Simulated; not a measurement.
```yaml
crystal:
  periodic: [false, false, false]
  atoms:
    - {symbol: C, position_ang: [1.981125, -0.821342, 1.059923]}
    - {symbol: N, position_ang: [1.060203, -0.826730, -0.012233]}
    - {symbol: C, position_ang: [1.287180, -2.101660, -0.810837]}
    - {symbol: N, position_ang: [-0.290484, -0.415733, 0.364829]}
    - {symbol: Ga, position_ang: [-0.988199, 0.978837, 0.006191]}
    - {symbol: C, position_ang: [-2.947573, 1.014163, 0.721438]}
    - {symbol: C, position_ang: [-0.259572, 2.171028, -1.294343]}
    - {symbol: H, position_ang: [2.058196, 0.105967, 1.532256]}
    - {symbol: H, position_ang: [1.793352, -1.693282, 1.693584]}
    - {symbol: H, position_ang: [3.007352, -1.142205, 0.739568]}
    - {symbol: H, position_ang: [0.665601, -1.881722, -1.592230]}
    - {symbol: H, position_ang: [0.867050, -2.980340, -0.252965]}
    - {symbol: H, position_ang: [2.173972, -2.039026, -1.075880]}
    - {symbol: H, position_ang: [-0.539933, -1.457690, 0.921590]}
    - {symbol: H, position_ang: [-3.100783, 0.189207, 1.240684]}
    - {symbol: H, position_ang: [-3.690535, 1.167987, -0.205487]}
    - {symbol: H, position_ang: [-2.941393, 2.031446, 1.240385]}
    - {symbol: H, position_ang: [-0.091133, 3.223170, -0.610228]}
    - {symbol: H, position_ang: [-0.746344, 2.471016, -2.081135]}
    - {symbol: H, position_ang: [0.773018, 1.813712, -1.569964]}
basis:
  gaussian: {orbitals: def2-mTZVP, final_grid: {core_spheres: 1, valence_spheres: 1, degree: 3}}
hamiltonian: {xc: {name: r2SCAN}}
```

```sh
$ dft run in.yaml --threads 2 --pin off --events-out ev --progress --plain --max-ram 20480MiB --backend cpu
```

Shortened log:

```
Functional definition: r2SCAN
1959 factors; their error is unknown
mean field evaluation 1: about -59682.6614 eV, gradient 1.1e2 eV
mean field evaluation 2: about -59642.9483 eV, gradient 1.6e2 eV
mean field evaluation 4: about -59710.1315 eV, gradient 1.3e1 eV
mean field evaluation 8: about -59710.4796 eV, gradient 4.9e-1 eV
a density is far from that of the atoms, so the factors are made again for it
2199 factors; integrals over basis functions are off by at most 4.3e-4 eV
mean field -59837.81139913 eV, -2198.9990093928 hartree, gradient 2.7e-5 eV, S^2 0.000000; 0 other end points of the search recorded, 0 dependent functions left out
reference -59837.81153441 eV, -2198.9990143642 hartree; 41, 41 occupied and 148, 148 virtual orbitals, 2199 factors
Total energy: -59837.81153441 eV, -2198.9990143642 hartree
```

**Question.** Something in this input is off. What?

**Answer.** The integration grid is far too coarse. The run converged. The result belongs to that input, not to the molecule as meant.
